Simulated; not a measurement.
(MeBe-mu-Me)2 (C4H12Be2). Total charge 0; singlet. Geometry PBE-D4/def2-SVP, basis def2-TZVP.

```xyz
18

Be   -0.354    0.531   -0.778
Be    0.458   -0.408    0.807
C    -1.412    0.842   -2.077
C     1.227   -0.411   -0.870
C     0.676   -1.611    1.995
C    -0.564    1.115    0.958
H    -1.400    0.048   -2.856
H    -1.143    1.785   -2.611
H    -2.471    0.972   -1.764
H     2.157   -0.444   -0.252
H     1.182   -1.374   -1.416
H     1.442    0.372   -1.637
H     0.495   -2.631    1.584
H     1.719   -1.639    2.388
H     0.013   -1.503    2.882
H    -0.591    2.100    0.432
H     0.135    1.284    1.813
H    -1.569    0.973    1.403
```

```json
{"run": "A", "HOMO (eV)": "-8.92", "LUMO (eV)": "0.31"}
{"run": "B", "HOMO (eV)": "-6.62", "LUMO (eV)": "-0.87"}
{"run": "C", "HOMO (eV)": "-6.55", "LUMO (eV)": "-0.76"}
{"run": "D", "HOMO (eV)": "-6.28", "LUMO (eV)": "-1.16"}
{"run": "E", "HOMO (eV)": "-7.63", "LUMO (eV)": "-0.30"}
```

The runs used B97M-V, BHLYP, PBE, PBE0, r2SCAN. Estimate which is which.

A BHLYP (50 % exact exchange); B B97M-V (0 % exact exchange); C r2SCAN (0 % exact exchange); D PBE (0 % exact exchange); E PBE0 (25 % exact exchange). Exact exchange lowers occupied and raises empty levels; among semilocal functionals meta-GGAs tend to open the gap a little, and such runs are hard to tell apart. The gap grows from 5.12 eV (PBE) to 9.23 eV (BHLYP).

Run times: 5 timed runs behind this (inputs of 18 atoms) took 1.2 to 3.1 s of wall time each (median 1.4 s), on 4 threads of AMD EPYC 9R45. Among them: PBE-D4/def2-TZVP single point, 1.2 s; B97M-V/def2-TZVP single point, 3.1 s. The times give a sense of scale, and aren't a controlled comparison. The hosts were shared, and the program was a development build.
